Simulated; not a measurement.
Species: U48+. Configuration: [Kr] 4d8.

Method: scalar-relativistic Kohn-Sham, exchange-only LDA, spin-polarised, spherical densities, point nucleus; open shells are filled with parallel spins first (spin-orbit coupling, left out, can overturn this in heavy ions); computed with a radial shooting solver on a logarithmic mesh with Libxc functionals.

Energy parts (hartree):
part                   energy
total             -26392.3762
kinetic            31347.5337
electron-nucleus  -63034.7073
Hartree             5651.1678
exchange            -356.3704

Orbitals (lengths in bohr, moments of r in powers of bohr):
\begin{tabular}{lrrr}
orbital & occ. & eigenvalue (hartree) & <r> \\ \hline
1s up & 1 & -4348.471 & 0.01364 \\
1s down & 1 & -4348.466 & 0.01364 \\
2s up & 1 & -882.0015 & 0.05729 \\
2s down & 1 & -881.8974 & 0.05729 \\
2p up & 3 & -746.8897 & 0.05341 \\
2p down & 3 & -746.7979 & 0.05340 \\
3s up & 1 & -284.4461 & 0.1468 \\
3s down & 1 & -284.3751 & 0.1468 \\
3p up & 3 & -246.7685 & 0.1506 \\
3p down & 3 & -246.6923 & 0.1506 \\
3d up & 5 & -214.7745 & 0.1367 \\
3d down & 5 & -214.6777 & 0.1367 \\
4s up & 1 & -125.8333 & 0.2995 \\
4s down & 1 & -125.6059 & 0.2995 \\
4p up & 3 & -112.3113 & 0.3153 \\
4p down & 3 & -112.0884 & 0.3153 \\
4d up & 5 & -99.70887 & 0.3147 \\
4d down & 3 & -99.48448 & 0.3149 \\
5s up & 0 & -70.14617 & 0.5217 \\
5s down & 0 & -70.03030 & 0.5223 \\
5p up & 0 & -64.17719 & 0.5501 \\
5p down & 0 & -64.07224 & 0.5507 \\
\end{tabular}

The highest occupied level is 4d down at -2707.1 eV. Spin moment in Bohr magnetons: 2. Summed over all electrons, <r^2> = 2.238 bohr^2, which gives a Langevin (diamagnetic) susceptibility term of -1.77 x 10^-6 cm^3/mol.

Cost: the calculation behind this took 0.32 s of wall time on one thread (processor not recorded).
